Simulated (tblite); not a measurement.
Compound: C5H8BClO.
Numbering: `[Cl:1][BH:2][C@@H:3]1[CH2:4][C@@:5]12[CH2:6][CH2:7][O:8]2` (hydrogens: H9 on B2; H10 on C3; H11, H12 on C4; H13, H14 on C6; H15, H16 on C7)

Computed with GFN2-xTB (tblite), gas phase: L-BFGS steps from a force-field or distance-geometry start until the largest atomic force falls under 0.01 eV/Å.

Step 0: E = -669.1334 eV
```
atom  x, y, z in Å  |  force x, y, z in eV/Å
Cl1    -1.8113    1.9636    2.0224   -0.417  -1.685  -1.311
B2     -2.1700    0.5418    0.9014    0.183   1.424   0.308
C3     -1.3107    0.3410   -0.4233   -0.008   0.466   0.577
C4     -0.7997   -1.0702   -0.6964   -0.794  -0.135   0.110
C5      0.1377    0.0092   -0.1892   -1.949  -1.825  -1.329
C6      1.3824    0.2487   -0.9702    0.655   0.720   0.320
C7      1.9903   -0.0494    0.4082    1.486   0.179   0.346
O8      0.7359   -0.2584    1.0371    0.375   0.656   0.291
H9     -3.0876   -0.1648    1.1280    0.295   0.248   0.219
H10    -1.4979    0.9801   -1.3147    0.137  -0.486   0.757
H11    -0.7301   -1.3247   -1.7705   -0.089  -0.272   0.993
H12    -1.0800   -1.8420    0.0758    0.248   0.768  -1.320
H13     1.4997    1.3115   -1.2643    0.192  -0.823  -0.315
H14     1.6241   -0.5290   -1.7298   -0.252   1.001   0.306
H15     2.5982   -0.9733    0.4217   -0.018   0.479   0.228
H16     2.5116    0.8250    0.8659   -0.046  -0.715  -0.181
```

Step 1: E = -669.4312 eV
```
atom  x, y, z in Å  |  force x, y, z in eV/Å
Cl1    -1.8173    1.9395    2.0036   -0.340  -1.355  -1.075
B2     -2.1674    0.5621    0.9058   -0.040   0.996   0.270
C3     -1.3109    0.3477   -0.4150   -0.358   0.278   0.421
C4     -0.8111   -1.0722   -0.6948   -0.922  -0.095  -0.198
C5      0.1098   -0.0169   -0.2082    0.427  -0.997  -0.344
C6      1.3918    0.2590   -0.9656    0.029  -0.069   0.629
C7      2.0115   -0.0469    0.4131    0.199   0.193  -0.052
O8      0.7413   -0.2491    1.0413    0.145   0.568  -0.331
H9     -3.0834   -0.1613    1.1311    0.374   0.335   0.181
H10    -1.4960    0.9731   -1.3039    0.060  -0.292   0.533
H11    -0.7313   -1.3285   -1.7564   -0.144  -0.314   0.638
H12    -1.0765   -1.8310    0.0569    0.018   0.298  -0.826
H13     1.5025    1.2998   -1.2688    0.181  -0.297  -0.337
H14     1.6205   -0.5147   -1.7254   -0.119   0.861   0.207
H15     2.5980   -0.9665    0.4249    0.211   0.151   0.215
H16     2.5109    0.8148    0.8633    0.280  -0.263   0.070
```

**Question.** Estimate the geometry and energy of step 2. (The exact step hangs on the optimiser's Hessian estimate; all steps are aligned on step 1, rigid shifts and turns removed.)

**Answer.** E = -669.6513 eV, largest force 0.939 eV/Å
```
atom  x, y, z in Å  |  force x, y, z in eV/Å
Cl1    -1.8299    1.8891    1.9639   -0.079  -0.265  -0.246
B2     -2.1669    0.6007    0.9156   -0.359  -0.145  -0.228
C3     -1.3205    0.3590   -0.3989    0.307  -0.441   0.252
C4     -0.8423   -1.0758   -0.6991   -0.548   0.735  -0.204
C5      0.1047   -0.0589   -0.2287    0.659   0.126   0.374
C6      1.3981    0.2633   -0.9461   -0.168  -0.309   0.063
C7      2.0294   -0.0402    0.4146   -0.531  -0.016  -0.144
O8      0.7483   -0.2284    1.0350   -0.030   0.162  -0.259
H9     -3.0710   -0.1502    1.1378    0.338   0.357   0.155
H10    -1.4932    0.9613   -1.2833   -0.056   0.086   0.092
H11    -0.7359   -1.3392   -1.7309   -0.238  -0.401  -0.221
H12    -1.0739   -1.8166    0.0237   -0.399  -0.596   0.116
H13     1.5089    1.2849   -1.2804    0.081   0.077  -0.212
H14     1.6152   -0.4833   -1.7173    0.117   0.443  -0.036
H15     2.6034   -0.9584    0.4326    0.313  -0.079   0.178
H16     2.5180    0.8017    0.8636    0.595   0.268   0.320
```

The energy changes by -0.2201 eV. The first-order estimate −F·Δx gives -0.4027 eV and the mean of the old and new forces, exact on a quadratic surface, -0.2110 eV. The step makes an angle of 14° with the force vector and moves no atom by more than 0.065 Å.

What follows is the cost of the whole relaxation. Time: 0.63 s wall. Hardware: one thread of an Arm Neoverse V2, no GPU, on a shared host.
